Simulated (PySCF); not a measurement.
Diatomics of Sr with the halogens

PBE0 with double-zeta basis sets in PySCF, for the lowest determinant that a PBE0 search found; no spin–orbit coupling. De refers to high-spin ground-configuration atoms. A positive dipole means M(−)Sr(+).

| M | basis | state (unpaired electrons) | Re (Å) | ωe (cm⁻¹) | De (eV) | μ (D) |
| --- | --- | --- | --- | --- | --- | --- |
| F | def2-SVP | doublet (σ ↑) | 2.090 | 534 | 5.42 | 3.30 |
| Cl | def2-SVP | doublet (σ ↑) | 2.591 | 316 | 4.40 | 4.53 |
| I | def2-SVP | doublet (σ ↑) | 2.996 | 172 | 3.25 | 5.28 |
| At | def2-SVP | doublet (σ ↑) | 3.084 | 150 | 2.96 | 5.16 |

Task: The row for M = Br is missing. Estimate Re, ωe and De as the mean of the rows for Cl and I, and compare with the calculation.

Result: The means are 2.793 Å, 244 cm⁻¹ and 3.83 eV. PBE0 in def2-SVP gives SrBr as a doublet (σ ↑) with Re = 2.762 Å, ωe = 219 cm⁻¹, De = 3.88 eV, so the estimate is off by +3.1 pm, +11 % and -0.06 eV.

These are scalar-relativistic numbers at best; spin–orbit coupling would shift them, the dissociation energy most. States were picked by a PBE0 search and need not be the measured ground states.
